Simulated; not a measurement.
Series: metal phthalocyanines. Isolated molecules, 0 K electronic values unless said otherwise. Each species was relaxed from one start; no search for lower structures was made at this level. Multiplicities of some members were assumed. In the def2 sets, heavy atoms carry core potentials.

The LUMO from two functionals at the same geometries (PBE-D3(BJ)/def2-SVP), both: PBE-D3(BJ)/def2-SVP and B3LYP-D3(BJ)/def2-SVP. B3LYP has the VWN-RPA correlation part, as in Gaussian.

| species | PBE-D3(BJ)/def2-SVP (eV) |
|---|---|
| Zn, multiplicity 1 (Zn phthalocyanine) | -3.46 |
| Mg, multiplicity 1 (Mg phthalocyanine) | -3.47 |
| Pd, multiplicity 1 (Pd phthalocyanine) | -3.45 |
| Pt, multiplicity 1 (Pt phthalocyanine) | -3.44 |
| chloroaluminium, multiplicity 1 (chloroaluminium phthalocyanine) | -3.66 |
| tin(II), multiplicity 1 (tin(II) phthalocyanine) | -3.54 |

Q: What does B3LYP-D3(BJ)/def2-SVP give for each?

A: 
- Zn, multiplicity 1 (Zn phthalocyanine): -3.01
- Mg, multiplicity 1 (Mg phthalocyanine): -3.03
- Pd, multiplicity 1 (Pd phthalocyanine): -3.00
- Pt, multiplicity 1 (Pt phthalocyanine): -2.99
- chloroaluminium, multiplicity 1 (chloroaluminium phthalocyanine): -3.23
- tin(II), multiplicity 1 (tin(II) phthalocyanine): -3.10
Over these rows, drawn at random from the members with no instability flagged (it was tested for open shells, ions and some series alone), PBE minus B3LYP-D3(BJ): mean -0.44 eV, from -0.45 eV to -0.43 eV.
